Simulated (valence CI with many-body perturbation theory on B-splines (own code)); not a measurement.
# Level structure of Rn14+

Calculated by relativistic CI+MBPT: four valence electrons over a frozen Dirac-Fock core [Xe] 4f14, radial functions for each j: 9 s, 9 p, 10 d, 8 f, 5 g, 3 h, 1 i, with the one-electron correlation potential Σ1 (screened to all orders), the two-electron term Σ2, the three-electron term Σ3, Breit, model QED; selected single and double excitations, second order for the rest (own B-spline code, finite nucleus).

No measured spectrum was set against this ion. As an estimate, terms of the open shell hold to 2 to 4 % of their energy, and close levels can change places. The list stops below the first excitations out of the core. Only levels of the ground parity were solved; by the run's estimate the other parity begins above the list, which can be wrong where configurations are misplaced.

Levels 1 to 34 of 34, with energies above the lowest level, (5d3/2^4) J=0. "Leading %" is the weight of the configuration and term that name the level; weights of strongly mixed levels are sums over their largest components and can fall short. In the jj column 3d3/2^4 stands for four electrons in 3d with j = 3/2.

| No. | Configuration | Term | J | E (cm⁻¹) | Leading % | Leading jj | Second component |
| --- | --- | --- | --- | --- | --- | --- | --- |
| 1 | 5d⁴ | ³P | 0 | 0.0 | 54 | 5d3/2^4 (95 %) | 36 % 5d⁴ ⁵D |
| 2 | 5d⁴ | ⁵D | 1 | 32795 | 68 | 5d3/2^3 5d5/2 (95 %) | 32 % 5d⁴ ³P |
| 3 | 5d⁴ | ⁵D | 2 | 48832 | 62 | 5d3/2^3 5d5/2 (73 %) | 11 % 5d⁴ ³D |
| 4 | 5d⁴ | ³F | 4 | 51587 | 30 | 5d3/2^3 5d5/2 (94 %) | 22 % 5d⁴ ³H |
| 5 | 5d⁴ | ⁵D | 3 | 55162 | 40 | 5d3/2^3 5d5/2 (78 %) | 25 % 5d⁴ ³F |
| 6 | 5d⁴ | ⁵D | 0 | 80285 | 59 | 5d3/2^2 5d5/2^2 (93 %) | 21 % 5d⁴ ³P |
| 7 | 5d⁴ | ⁵D | 4 | 83956 | 42 | 5d3/2^2 5d5/2^2 (92 %) | 40 % 5d⁴ ³H |
| 8 | 5d⁴ | ³F | 2 | 85219 | 31 | 5d3/2^2 5d5/2^2 (78 %) | 28 % 5d⁴ ⁵D |
| 9 | 5d⁴ | ³G | 3 | 86743 | 45 | 5d3/2^2 5d5/2^2 (78 %) | 39 % 5d⁴ ⁵D |
| 10 | 5d⁴ | ³H | 5 | 93616 | 69 | 5d3/2^2 5d5/2^2 (99 %) | 30 % 5d⁴ ³G |
| 11 | 5d⁴ | ³P | 1 | 97038 | 51 | 5d3/2^2 5d5/2^2 (89 %) | 31 % 5d⁴ ³D |
| 12 | 5d⁴ | ³H | 6 | 98709 | 54 | 5d3/2^2 5d5/2^2 (98 %) | 46 % 5d⁴ ¹I |
| 13 | 5d⁴ | ³G | 4 | 104640 | 60 | 5d3/2^2 5d5/2^2 (96 %) | 34 % 5d⁴ ¹G |
| 14 | 5d⁴ | ³F | 3 | 105060 | 43 | 5d3/2^2 5d5/2^2 (91 %) | 32 % 5d⁴ ³D |
| 15 | 5d⁴ | ³D | 2 | 105910 | 37 | 5d3/2^2 5d5/2^2 (93 %) | 30 % 5d⁴ ³P |
| 16 | 5d⁴ | ³F | 2 | 123280 | 42 | 5d3/2^2 5d5/2^2 (86 %) | 30 % 5d⁴ ³P |
| 17 | 5d⁴ | ³F | 4 | 124270 | 50 | 5d3/2^2 5d5/2^2 (52 %) | 26 % 5d⁴ ⁵D |
| 18 | 5d⁴ | ³F | 3 | 134710 | 47 | 5d3/2 5d5/2^3 (92 %) | 19 % 5d⁴ ⁵D |
| 19 | 5d⁴ | ¹G | 4 | 138200 | 37 | 5d3/2 5d5/2^3 (50 %) | 35 % 5d⁴ ³F |
| 20 | 5d⁴ | ³D | 1 | 141710 | 63 | 5d3/2 5d5/2^3 (92 %) | 23 % 5d⁴ ³P |
| 21 | 5d⁴ | ³G | 5 | 142260 | 69 | 5d3/2 5d5/2^3 (99 %) | 30 % 5d⁴ ³H |
| 22 | 5d⁴ | ³P | 2 | 142350 | 51 | 5d3/2^2 5d5/2^2 (77 %) | 23 % 5d⁴ ¹D |
| 23 | 5d⁴ | ¹I | 6 | 144490 | 54 | 5d3/2 5d5/2^3 (98 %) | 46 % 5d⁴ ³H |
| 24 | 5d⁴ | ³P | 0 | 151970 | 54 | 5d3/2 5d5/2^3 (69 %) | 45 % 5d⁴ ¹S |
| 25 | 5d⁴ | ³F | 2 | 154770 | 56 | 5d3/2 5d5/2^3 (78 %) | 36 % 5d⁴ ³P |
| 26 | 5d⁴ | ¹F | 3 | 157040 | 40 | 5d3/2 5d5/2^3 (95 %) | 34 % 5d⁴ ³D |
| 27 | 5d⁴ | ³F | 3 | 175590 | 68 | 5d3/2 5d5/2^3 (99 %) | 29 % 5d⁴ ¹F |
| 28 | 5d⁴ | ³P | 1 | 175680 | 93 | 5d3/2 5d5/2^3 (96 %) | 5 % 5d⁴ ³D |
| 29 | 5d⁴ | ¹S | 0 | 175970 | 60 | 5d3/2^2 5d5/2^2 (56 %) | 36 % 5d⁴ ³P |
| 30 | 5d⁴ | ¹G | 4 | 178890 | 75 | 5d3/2 5d5/2^3 (89 %) | 17 % 5d⁴ ³F |
| 31 | 5d⁴ | ¹D | 2 | 182180 | 61 | 5d3/2 5d5/2^3 (62 %) | 26 % 5d⁴ ³P |
| 32 | 5d⁴ | ³F | 4 | 193740 | 52 | 5d5/2^4 (89 %) | 21 % 5d⁴ ¹G |
| 33 | 5d⁴ | ¹D | 2 | 211860 | 54 | 5d5/2^4 (69 %) | 19 % 5d⁴ ³D |
| 34 | 5d⁴ | ¹S | 0 | 249250 | 65 | 5d5/2^4 (75 %) | 34 % 5d⁴ ³P |

The ionisation energy to 5d³ ⁴F3/2 of the next ion comes out as 294.43 eV (NIST: 293 ± 3 eV (theoretical)). All 34 levels together are meant to be complete up to 488210 cm⁻¹.

The calculation behind this took 2.9 min (wall time) on one thread of Arm Neoverse V2. The host was shared with other jobs, which can slow a run.
